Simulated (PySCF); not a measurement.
# How the electrostatic solvation energy scales with the dielectric constant

System: HFSeZn (SMILES [F][Zn][SeH]), singlet, at a GFN2-xTB geometry (such geometries of metal compounds can be far from the true shape). Level: PySCF with PBE0/6-31G. Sums are taken with unrounded values, so a last digit can differ.

IEF-PCM at a fixed geometry gives E(solvent) - E(gas) = -26.85 kcal/mol in dimethylsulfoxide (ε = 46.826). Other solvents: acetonitrile (ε = 35.688), 2-propanol (ε = 19.264), dichloromethane (ε = 8.93), toluene (ε = 2.3741).

### Question
Estimate the other solvents by scaling with f(ε) = (ε - 1)/(2ε + 1) (Onsager, for a dipole).

### Answer
f = 0.4842 for dimethylsulfoxide; each estimate is -26.85 × f(ε)/0.4842.
| solvent | f(ε) | estimate (kcal/mol) | IEF-PCM run (kcal/mol) |
|---|---|---|---|
| acetonitrile | 0.4793 | -26.58 | -26.51 |
| 2-propanol | 0.4621 | -25.63 | -25.30 |
| dichloromethane | 0.4205 | -23.32 | -22.49 |
| toluene | 0.2390 | -13.26 | -11.63 |
The scaling leaves out higher multipoles, the cavity's shape and the solute's polarisation. Cavity and dispersion terms are in neither column.
